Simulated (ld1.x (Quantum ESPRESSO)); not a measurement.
## Pseudopotential generation for neon (Ne): ultrasoft, LDA (PZ), scalar-relativistic.

Input for ld1.x (Quantum ESPRESSO) 7.5:

```
&input
   title='Ne', zed=10., rel=1, dft='PZ', iswitch=3,
   config='[He] 2s2 2p6',
   nld=2, rlderiv=1.65, eminld=-5.0, emaxld=5.0, deld=0.02
 /
 &inputp
   pseudotype=3, tm=.true., lloc=-1, rcloc=1.20,
   nlcc=.false.,
   which_augfun='PSQ', rmatch_augfun=0.50,
   file_pseudopw='Ne.UPF', file_wfcaegen='ae.wfc', file_wfcncgen='nc.wfc', file_beta='beta', file_chi='chi', file_wfcusgen='us.wfc'
 /
4
2S  1  0   2.00   0.00  0.55  0.60  0.0
2S  1  0   0.00   1.55  0.55  0.60  0.0
2P  2  1   6.00   0.00  1.40  1.50  0.0
2P  2  1   0.00   2.35  1.40  1.50  0.0
 &test
   configts(1)='2s2 2p6'
 /
```

Command:

```bash
ld1.x < Ne.in > Ne.out
```

The program printed (shortened: banner, matrices, multipoles, cross overlaps and the repeated all-electron block are left out):

```
Program LD1 v.7.5
     --------------------------- All-electron run ----------------------------

     Ne
     scalar relativistic calculation

     atomic number is 10.00
     dft =PZ   lsd =0 sic =0 latt =0  beta=0.20 tr2=1.0E-14
     Exchange-correlation= PZ
                           (   1   1   0   0   0   0   0)
     mesh =1113 r(mesh) =  99.22747 a.u. xmin = -7.00 dx = 0.01250
     1 Ry =  13.60569312 eV, c = 137.03599908

     n l     nl                  e(Ry)          e(Ha)          e(eV)
     1 0     1S 1( 2.00)       -60.6962       -30.3481      -825.8134
     2 0     2S 1( 2.00)        -2.6542        -1.3271       -36.1119
     2 1     2P 1( 6.00)        -0.9946        -0.4973       -13.5319

     final scf error:  3.4E-15 reached in  25 iterations

     Etot =    -256.744275 Ry,    -128.372137 Ha,   -3493.183812 eV

     Ekin =     256.293533 Ry,     128.146766 Ha,    3487.051158 eV
     Encl =    -621.162573 Ry,    -310.581287 Ha,   -8451.347351 eV
     Eh   =     131.559932 Ry,      65.779966 Ha,    1789.964066 eV
     Exc  =     -23.435167 Ry,     -11.717583 Ha,    -318.851686 eV

     normalization and overlap integrals

     s(1S/1S) =  1.000000  <r> =   0.1587  <r2> =    0.0340  r(max) =   0.1025
     s(2S/2S) =  1.000000  <r> =   0.9025  <r2> =    0.9962  r(max) =   0.6855
     s(2P/2P) =  1.000000  <r> =   0.9816  <r2> =    1.2979  r(max) =   0.6203

     ------------------------ End of All-electron run ------------------------

     --------------------- Generating US pseudopotential ---------------------

      Generating local potential from pseudized AE potential:
      Matching radius rcloc =   1.2000

      Local pseudo, rcloc= 1.188 Estimated cut-off energy=    17.57 Ry
      Wfc-us  2S rcutus= 0.605  Estimated cut-off energy=   118.02 Ry
      Wfc-us  2S rcutus= 0.605  Estimated cut-off energy=   124.66 Ry
      Wfc-us  2P rcutus= 1.488  Estimated cut-off energy=    36.23 Ry
      Wfc-us  2P rcutus= 1.488  Estimated cut-off energy=    72.84 Ry

     Q pseudized with Bessel functions
     Expected ecutrho=    1016.6833 due to l1=  1   l2=  1

     ------------------- End of pseudopotential generation -------------------

     Computing logarithmic derivative in   1.65481
     Computing logarithmic derivative in   1.65481
     Computing the partial wave expansion
     R is outside the sphere for l=    0 j= 0.00
     R is outside the sphere for l=    0 j= 0.00
     R is outside the sphere for l=    1 j= 0.00
     R is outside the sphere for l=    1 j= 0.00

     ---------------------- Testing the pseudopotential ----------------------

     Ne
     scalar relativistic calculation

     atomic number is 10.00   valence charge is  8.00
     dft =PZ   lsd =0 sic =0 latt =0  beta=0.20 tr2=1.0E-14
     mesh =1113 r(mesh) =  99.22747 xmin = -7.00 dx = 0.01250

     n l     nl             e AE (Ry)        e PS (Ry)    De AE-PS (Ry)
     1 0     2S   1( 2.00)       -2.65417       -2.65418        0.00000
     2 1     2P   1( 6.00)       -0.99458       -0.99458        0.00000

     eps = 1.1E-17  iter =  4

     Etot =    -256.744275 Ry,    -128.372137 Ha,   -3493.183812 eV
     Etotps =   -69.777197 Ry,     -34.888598 Ha,    -949.367127 eV

     Ekin =      20.226845 Ry,      10.113423 Ha,     275.200252 eV
     Encl =    -149.261701 Ry,     -74.630851 Ha,   -2030.808899 eV
     Ehrt =      62.141114 Ry,      31.070557 Ha,     845.472928 eV
     Ecxc =     -11.594017 Ry,      -5.797009 Ha,    -157.744644 eV
     Epseu=       8.710562 Ry,       4.355281 Ha,     118.513236 eV

     ---------------------- End of pseudopotential test ----------------------
```

Generation and configuration tests took about 0.4 s on one core of a shared server CPU.
